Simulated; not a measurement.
Two isomers of C3H9BO: A = `CB(C)CO`, B = `CCB(C)O`.

Program: an electronic-structure code. Geometries: PBE0-D4/def2-TZVP. ΔE: electronic, gas phase. CCSD(T)/CBS is the MP2 limit (def2-TZVPP, def2-QZVPP) plus CCSD(T) − MP2 in def2-TZVPP, frozen cores. Functionals use def2-TZVPP. B3LYP here is the variant with VWN-RPA as its local correlation; programs differ in this. Each species was taken in one conformer, which may not be the lowest.

Q: Which is lower in electronic energy at CCSD(T)/CBS, and by how much? (Best estimate.)

A: Computed: B, by 45.2 kcal/mol.

Q: Give E(B) − E(A) in kcal/mol with B3LYP-D4, PBE0-D4, r2SCAN-D4, MP2/def2-TZVPP, B3LYP, HF/def2-TZVPP, PBE-D4. (Best estimate.)

A: The calculation gave: B3LYP-D4 -43.9, PBE0-D4 -43.7, r2SCAN-D4 -44.1, MP2/def2-TZVPP -46.7, B3LYP -44.0, HF/def2-TZVPP -45.1, PBE-D4 -42.9. None reverses the order clearly.

Largest T1 diagnostic: 0.011.

From PBE to PBE0 (25 % exact exchange), in def2-TZVPP and without D4, E(B) − E(A) moves by −0.8 kcal/mol.

Wall-clock times of runs on species here (14 atoms): PBE-D4/def2-TZVPP single point (2 runs), 2.7 to 4.4 s each; CCSD(T)/def2-TZVPP single point (2 runs), 4.1 to 6.5 min each. They ran on 4 threads of Arm Neoverse N1 or Arm Neoverse V2. The hosts were shared, and the program was a development build.
